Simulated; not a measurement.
Reactions of `P[SiH2]CCl`.

Gas-phase electronic energies from the program, PBE0-D4/def2-TZVP geometries. CCSD(T)/CBS is the MP2 limit (def2-TZVPP, def2-QZVPP) plus CCSD(T) − MP2 in def2-TZVPP, frozen cores. This one scheme is used for every species. Functionals use def2-TZVPP. Elements past krypton have def2 core potentials. For Br, Se, Sn, Te outer-core shells are correlated without core-valence functions, which leaves a few kJ/mol of doubt a bond. Scalar relativity is left out up to krypton. Each species was taken in one conformer, which may not be the lowest.

```tsv
reaction	CCSD(T)/CBS(def2) (kJ/mol)
`P[SiH2]CCl` + `CC[SiH2][SiH3]` → `CC[SiH2]P` + `[SiH3][SiH2]CCl`	?
`P[SiH2]CCl` + acetylene → `C#C[SiH2]CCl` + PH₃	?
`P[SiH2]CCl` + `CC(F)(F)[SeH]` → `P[SiH2][SeH]` + `CC(F)(F)CCl`	-103
`P[SiH2]CCl` + `[SiH3]Br` → `[SiH3]P` + `ClC[SiH2]Br`	0
`P[SiH2]CCl` + H₂Se → `ClC[SiH2][SeH]` + PH₃	-45
`P[SiH2]CCl` + `N[SiH2][O][SnH3]` → `ClC[SiH2][SnH3]` + `N[SiH2]OP`	44
`P[SiH2]CCl` + H₂S → `S[SiH2]CCl` + PH₃	-38
`P[SiH2]CCl` + H₂Te → `ClC[SiH2][TeH]` + PH₃	-45
```

Fill in the missing values. (An estimate is asked.)

Computed: `P[SiH2]CCl` + `CC[SiH2][SiH3]` → `CC[SiH2]P` + `[SiH3][SiH2]CCl`: +1.9 kJ/mol; `P[SiH2]CCl` + acetylene → `C#C[SiH2]CCl` + PH₃: -14.5 kJ/mol.

Largest T1 diagnostic: 0.013, for `[SiH3]P`.

Wall-clock times of runs on species here (3 to 14 atoms): PBE0-D4/def2-TZVPP single point (22 runs), 0.25 to 5 s each; CCSD(T)/def2-TZVPP single point (22 runs), 0.3 s to 7 min each. They ran on 2 to 4 threads of various AMD EPYC, Arm Neoverse and Intel Xeon processors (where recorded). Some hosts were shared, and the program was a development build.
